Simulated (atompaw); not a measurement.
# Building the PAW (atompaw) potential for Au (PBEsol, scalar-relativistic).

* Element: gold
* Generator: atompaw 4.2.0.5
* Type: PAW
* Functional: PBEsol
* Relativity: scalar-relativistic
* Frozen core: [Xe] 4f14
* Valence charge: 11
* Reference configuration: 5d10 6s0.75 6p0 (charge +0.25)
* Partial waves: 6s (bound): rc 2.35 bohr; 6s channel at 4.2 Ry: rc 2.20 bohr; 6p (bound, empty): rc 2.35 bohr; 6p channel at 1.1 Ry: rc 2.35 bohr; 5d (bound): rc 2.35 bohr; 5d channel at 0.75 Ry: rc 2.35 bohr
* Local potential: troulliermartins scheme with l = 3 at 1 Ry, radius 1.60 bohr
* Core correction: smooth core density matched at 1.25 bohr
* Augmentation charge: sinc compensation charge, radius 2.10 bohr; PAW radius 2.35 bohr; waves and projectors: custom polynom2 7 10 vanderbiltortho

All-electron outer shells of the reference configuration (PBEsol, scalar-relativistic, ld1.x):

| shell | level (eV) | outermost node (bohr) | outermost maximum (bohr) |
| --- | --- | --- | --- |
| 4f | -83.19 | – | 0.37 |
| 5p | -61.83 | 0.52 | 0.96 |
| 5d | -8.91 | 0.56 | 1.21 |
| 6s | -7.57 | 1.11 | 2.29 |
| 6p | -2.04 | 1.32 | 3.34 |

(1) Is a potential produced?

Answers

(1) No. atompaw 4.2.0.5 stopped with "atompaw: The overlap operator has at least one negative eigenvalue!": the overlap operator built from these waves and projectors is not positive definite.

The atompaw run behind this lasted 17 s of wall time on one thread (processor not recorded).
